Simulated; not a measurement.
Input (BHLYP/def2-TZVPD):

Input:
```yaml
crystal:
  periodic: [false, false, false]
  atoms:
    - {symbol: F, position_ang: [-0.00000000, -0.00000000, -1.20332382]}
    - {symbol: B, position_ang: [0.00000000, 0.00000000, 0.02582666]}
    - {symbol: O, position_ang: [0.00000000, 0.00000000, 1.33759763]}
basis:
  gaussian:
    orbitals: def2-TZVPD
hamiltonian:
  xc: {name: BHLYP}
total_charge: 1
magnetization: {spin_polarized: true, initial_magnetization: 1}
output: {forces: true}
```

Output:

```
WARN dft: RAYON_NUM_THREADS=1 ignored (pool sized by the plan → 1); use --threads N
Functional definition: BHLYP
integrals: 0.02 GiB planned
633 factors; their error is unknown
mean field: 0.37 GiB planned
mean field evaluation 1: about -5423.1128 eV, gradient 5.0e1 eV
mean field evaluation 2: about -5419.0349 eV, gradient 6.2e1 eV
mean field evaluation 4: about -5429.7606 eV, gradient 2.4e0 eV
mean field evaluation 8: about -5429.8142 eV, gradient 4.2e-2 eV
mean field evaluation 16: about -5429.8142 eV, gradient 4.8e-5 eV
mean field -5429.81419372 eV, -199.5419911589 hartree, gradient 4.8e-5 eV, S^2 0.753606; 0 other end points of the search recorded, 0 dependent functions left out
the calculation of the forces begins
reference -5429.81430127 eV, -199.5419951113 hartree; 11, 10 occupied and 106, 107 virtual orbitals, 633 factors
Total energy: -5429.81430127 eV, -199.5419951113 hartree
Atom 0 at    -0.000000    -0.000000    -1.203324 Å, force    -0.000000     0.000000     0.948947 eV/Å
Atom 1 at     0.000000     0.000000     0.025827 Å, force     0.000000    -0.000000    -0.406202 eV/Å
Atom 2 at     0.000000     0.000000     1.337598 Å, force    -0.000000     0.000000    -0.542745 eV/Å
Dipole moment:     0.000000    -0.000000     0.059236 e Å
```
